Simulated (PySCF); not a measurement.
Q: Give a PBE0-D3(BJ)/def2-SVP geometry of `O[Si@@H]1OC[C@@H]1Cl`.

A: 
```xyz
11
C2H5ClO2Si angstrom
O      1.9808    1.1034    0.1120
Si     0.4598    0.7086    0.5908
O     -0.5303   -0.0905   -0.5167
C     -1.4933    0.9679   -0.6050
C     -0.8566    2.0495    0.2879
Cl    -0.1830    3.4371   -0.6307
H      2.0197    1.7649   -0.5904
H      0.6132    0.0095    1.8855
H     -1.6272    1.2967   -1.6482
H     -2.4695    0.6356   -0.2109
H     -1.4971    2.4526    1.0817
```

Any rigid rotation of these coordinates is as good. Atoms count from 1 in this order. Of the pairs four or more bonds apart, Cl6···H7 is among the closest relative to their van der Waals radii: 2.77 Å, 94 % of the sum of Bondi's values. Si2 (oxygen-bound silicon) has angles from 79.8° to 123.0°. The O–Si distances run from 1.643 Å (O1–Si2, drawn single) to 1.687 Å (Si2–O3, drawn single), a spread of 0.044 Å. The 4-membered ring Si2–O3–C4–C5 has internal angles of 79.8° to 101.8° (sum 360°, against 360° for a flat polygon); it is almost planar, 0.02 Å rms from its mean plane, widest ring torsion 4°.

Bonds between heavy atoms (Å): O1–Si2 1.643, Si2–O3 1.687, O3–C4 1.434, C4–C5 1.540, C5–Cl6 1.795, Si2–C5 1.903.

Level of theory: PBE0-D3(BJ)/def2-SVP geometry optimisation, gas phase in PySCF.

Point group: C1 (no symmetry element, even within 0.4 Å). Not checked by PBE0-D3(BJ)/def2-SVP frequencies. The numbers are those of one conformer (H–O1–Si2–O3 66°).

Time: 20 s; peak memory 0.54 GiB. Hardware: Intel Xeon 6975P-C, one thread (shared host). This is the geometry optimisation.
